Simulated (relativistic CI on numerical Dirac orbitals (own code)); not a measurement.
Inner-shell lines of Dy52+

These numbers are calculated, not measured: Dirac-Coulomb-Breit CI, orbitals from a KLI potential per configuration, model QED, unscaled Slater integrals (own radial code, finite nucleus).

Configurations in the expansion (outside the closed core 1s2 2p6): 2s2.3s2.3p2, 2s.3s2.3p3, 2s.3s2.3p2.4p, 2s.3s.3p3.4p, 2s2.3s.3p3, 2s.3s.3p4. Levels of other configurations are missing.

The table holds the strongest lines. The upper levels have an inner-shell vacancy. Auger decay, open to those above the ionisation limit, is not computed, and radiative decays to configurations outside the model are missing too. Absolute energies can be off by a few tenths of a per cent, so close lines can change order. LS names give the leading component, which can be well under half, for lower levels too. Brackets number the levels in order of energy.

```tsv
E (eV)	Upper	Lower	A (s⁻¹)	gA (s⁻¹)
7738.2	2s.3s.3p4 3D_3 [34]	2s2.3s.3p3 3P°_2 [14]	1.94e+14	1.36e+15
7743.1	2s.3s2.3p3 3D°_3 [20]	2s2.3s2.3p2 3P_2 [6]	2.05e+14	1.44e+15
7743.3	2s.3s.3p4 3P_2 [25]	2s2.3s.3p3 3D°_3 [9]	2.21e+14	1.10e+15
7744.1	2s.3s2.3p3 1P°_1 [17]	2s2.3s2.3p2 1D_2 [3]	2.75e+14	8.25e+14
7744.9	2s.3s.3p4 5P_3 [24]	2s2.3s.3p3 3D°_2 [8]	1.58e+14	1.11e+15
7747.0	2s.3s2.3p3 3P°_2 [16]	2s2.3s2.3p2 3P_1 [2]	1.54e+14	7.72e+14
7935.3	2s.3s.3p4 5P_3 [24]	2s2.3s.3p3 3P°_2 [4]	1.07e+14	7.49e+14
7948.7	2s.3s.3p4 3D_1 [27]	2s2.3s.3p3 3D°_1 [5]	4.51e+14	1.35e+15
7950.3	2s.3s.3p4 1P_1 [37]	2s2.3s.3p3 1D°_2 [13]	4.05e+14	1.21e+15
7951.8	2s.3s2.3p3 1P°_1 [17]	2s2.3s2.3p2 3P_0 [1]	3.22e+14	9.66e+14
7953.6	2s.3s2.3p3 3S°_1 [19]	2s2.3s2.3p2 3P_1 [2]	3.98e+14	1.19e+15
7954.2	2s.3s.3p4 3P_2 [25]	2s2.3s.3p3 3P°_2 [4]	4.03e+14	2.02e+15
7955.0	2s.3s.3p4 3D_3 [34]	2s2.3s.3p3 3D°_3 [9]	2.45e+14	1.71e+15
7955.1	2s.3s2.3p3 1D°_2 [21]	2s2.3s2.3p2 1D_2 [3]	4.17e+14	2.09e+15
7956.5	2s.3s.3p4 5P_2 [32]	2s2.3s.3p3 3D°_2 [8]	2.46e+14	1.23e+15
7960.4	2s.3s2.3p3 3P°_2 [30]	2s2.3s2.3p2 3P_2 [6]	2.60e+14	1.30e+15
7965.5	2s.3s2.3p3 1P°_1 [31]	2s2.3s2.3p2 3P_2 [6]	3.98e+14	1.19e+15
7967.9	2s.3s.3p4 3S_1 [40]	2s2.3s.3p3 3P°_2 [14]	4.05e+14	1.21e+15
7970.2	2s.3s.3p4 3D_2 [35]	2s2.3s.3p3 3D°_3 [9]	3.19e+14	1.59e+15
10135.4	2s.3s2.3p2.4p 1F°_3 [62]	2s2.3s2.3p2 1D_2 [3]	1.36e+14	9.49e+14
```

The calculation behind this took 0.61 s of wall time on one thread (processor not recorded).
